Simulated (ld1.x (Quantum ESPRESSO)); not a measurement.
**mercury (Hg): PAW pseudisation with LDA (PZ), scalar-relativistic reference atom.**

mercury, PAW, made with ld1.x (Quantum ESPRESSO) 7.5 (LDA (PZ), scalar-relativistic). Core [Kr] 4d10 4f14, reference 5s2 5p6 5d10 6s1 6p0 (charge +1). Waves: 5s (bound): rcut 1.20, rcutus 1.65 bohr; 6s (bound): rcut 1.20, rcutus 1.65 bohr; 5p (bound): rcut 1.60, rcutus 2.05 bohr; 6p (bound, empty): rcut 1.60, rcutus 2.05 bohr; 5d (bound): rcut 1.70, rcutus 1.85 bohr; 5d channel at -0.2 Ry: rcut 1.70, rcutus 1.85 bohr. Local part: all-electron potential smoothed inside 1.85 bohr (lloc = -1). Core correction: Bessel-smoothed model core inside 1.05 bohr. Augmentation charge: BESSEL, radius 1.00 bohr.

All-electron outer shells of the reference configuration (LDA (PZ), scalar-relativistic, ld1.x):

```tsv
shell	level (eV)	outermost node (bohr)	outermost maximum (bohr)
4d	-357.80	0.20	0.40
5s	-127.69	0.47	0.82
4f	-105.45	–	0.37
5p	-75.92	0.51	0.93
5d	-19.10	0.55	1.17
6s	-15.11	1.08	2.13
6p	-7.68	1.27	2.84
```

Question: Does the generator finish with these settings?

Answer: Yes, a potential is produced and its reference levels are reproduced.

Question: Is the overlap operator S = 1 + Σ q|β⟩⟨β| positive definite (Bessel basis up to 400 Ry)?

Answer: No: its lowest eigenvalue is -0.147, in the s channel, so the generalised eigenproblem breaks down once the basis is large enough.

Question: Tests: 5s2 5p6 5d10 6s2 6p0; 5s2 5p6 5d10 6s0 6p0; 5s2 5p6 5d9 6s0 6p0; 5s1 5p6 5d10 6s2 6p0; 5s2 5p6 5d10 6s0 6p1; 5s2 5p6 5d10 6s0 6p2; 5s2 5p6 5d10 6s1.5 6p0. Which has the largest error in its energy relative to the reference configuration, and how large is it?

Answer: 5s1 5p6 5d10 6s2 6p0, with -141 meV (all-electron minus pseudo) on +114.89 eV.

The ghost test of this file was not conclusive. Its overlap operator is not positive definite in a basis up to 400 Ry (lowest eigenvalue s -0.15), so the file is unfit for use: the generalised eigenproblem breaks down once the basis is large enough, and its test numbers describe a broken file.

The calculation behind this took 3.6 s of wall time on one thread (processor not recorded).
